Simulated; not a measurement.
Species: Np36+. Configuration: [Kr] 4d10 4f11 (the NIST ground configuration).

All-electron calculation, Dirac Kohn-Sham, BLYP, spin-unpolarised, spherical densities, finite nucleus; open shells fill j = l - 1/2 first; Fermi nuclear charge, rms radius 5.7436 fm. Program: a radial shooting solver on a logarithmic mesh with Libxc functionals.

Energy parts (Ry):
| part | energy |
|---|---|
| total | -56375.7451 |
| kinetic | 69578.7270 |
| electron-nucleus | -140575.1918 |
| Hartree | 15501.7336 |
| exchange-correlation | -881.0139 |

Orbitals (lengths in bohr, moments of r in powers of bohr; r(90%) holds 90 % of the orbital's charge):
| orbital | occ. | eigenvalue (Ry) | r(90%) |
|---|---|---|---|
| 1s1/2 | 2 | -8820.000 | 0.0249 |
| 2s1/2 | 2 | -1728.014 | 0.0880 |
| 2p1/2 | 2 | -1672.212 | 0.0761 |
| 2p3/2 | 4 | -1375.026 | 0.0899 |
| 3s1/2 | 2 | -503.7851 | 0.213 |
| 3p1/2 | 2 | -478.0672 | 0.205 |
| 3p3/2 | 4 | -409.0290 | 0.231 |
| 3d3/2 | 4 | -367.9250 | 0.206 |
| 3d5/2 | 6 | -353.9570 | 0.213 |
| 4s1/2 | 2 | -190.7148 | 0.440 |
| 4p1/2 | 2 | -178.9834 | 0.441 |
| 4p3/2 | 4 | -159.8393 | 0.487 |
| 4d3/2 | 4 | -141.0732 | 0.487 |
| 4d5/2 | 6 | -137.4320 | 0.500 |
| 4f5/2 | 6 | -113.1386 | 0.484 |
| 4f7/2 | 5 | -112.1155 | 0.490 |

The highest occupied level is 4f7/2 at -1525.4 eV. The density falls to 0.001 e/bohr^3 at r = 1.05 bohr. The electron density at the nucleus is 6.742e+06 e/bohr^3. For comparison, the ionisation energy in NIST's Atomic Spectra Database is 1510 eV (theoretical). In exact Kohn-Sham theory the highest level is minus the ionisation energy; the functional's error, spin-orbit coupling or QED terms that a run lacks, the filling of open shells and the uncertainty of a tabulated value can all part the two. Summed over all electrons, <r^2> = 3.995 bohr^2, which gives a Langevin (diamagnetic) susceptibility term of -3.16 x 10^-6 cm^3/mol.

Beside tabulated values, note that spin-unpolarised runs miss the spin-polarisation part of the exchange energy of open shells.

Timing: the run behind this took 0.12 s of wall time on one thread (processor not recorded).
